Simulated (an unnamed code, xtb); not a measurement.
## Ranking isomers of C2H7OSb

9 gas-phase structures of C2H7OSb, found in a search over its isomers (lower ones may exist). Each was relaxed with GFN2-xTB; where two conformers were screened, the lower at r2SCAN-D4/def2-SVP is listed:

A. `C[C@H](O)[SbH2]`, a singlet
B. `CC[O][SbH2]`, a singlet
C. `[CH3][SbH][CH2]O`, a singlet
D. `[CH3][SbH]([CH3])=[O]`, a singlet
E. `C[O][SbH][CH3]`, a singlet
F. `CO[CH2][SbH2]`, a singlet
G. `OC[CH2][SbH2]`, a singlet
H. `[CH3][Sb]([CH3])[OH]`, a singlet
I. `C[CH2][SbH][OH]`, a singlet

Task: Make a reasoned guess at their ranking by r2SCAN-D4/def2-SVP single-point energy.

Result: Calculated order at r2SCAN-D4/def2-SVP: H (0.0), I (7.0), E (15.6), B (17.4), G (20.4), A (22.6), C (23.5), F (31.7), D (55.2) kcal/mol. Less than 1 kcal/mol parts A and C, so the order within that pair means little.

Energies above the lowest of each column, in kcal/mol; the last columns are at B3LYP-D3(BJ)/def2-SVP geometries and were run for some of them only (a dash: not run or not comparable):

| structure | GFN2-xTB | HF/STO-3G | r2SCAN-D4/def2-SVP | B3LYP-D3(BJ)/def2-SVP | CCSD(T)/def2-SVP + ΔMP2/def2-TZVPP |
| --- | --- | --- | --- | --- | --- |
| H | 0.0 | 0.0 | 0.0 | 0.0 | 0.0 |
| I | 0.6 | 12.1 | 7.0 | 6.1 | 9.4 |
| E | 6.8 | 9.0 | 15.6 | 14.4 | – |
| B | 4.5 | 14.6 | 17.4 | 15.8 | – |
| G | 26.2 | 21.1 | 20.4 | – | – |
| A | 25.4 | 23.8 | 22.6 | – | – |
| C | 29.0 | 15.3 | 23.5 | – | – |
| F | 27.8 | 20.0 | 31.7 | – | – |
| D | 36.8 | 96.5 | 55.2 | – | – |

Every level run on H puts it lowest or level with the lowest. Flexible structures stand in one conformer each, not always the lowest. Frequencies (B3LYP-D3(BJ)/def2-SVP) were run for H, I alone. The ΔMP2 step shifts differences by up to 4.6 kcal/mol, which makes them less sure. Atoms past krypton carry core potentials in the def2 sets, without spin–orbit terms. ΔMP2 is the change of the MP2 energy from the smaller to the larger basis.

Over these structures GFN2-xTB departs from r2SCAN-D4/def2-SVP by 6.7 kcal/mol on average once a common shift is removed. The r2SCAN-D4/def2-SVP energy: about 1.9 s on a shared host (unnamed code).

Hardware used for the timed runs behind this: 2 threads of Arm Neoverse V1. The machines were shared, and the unnamed code was a development build.
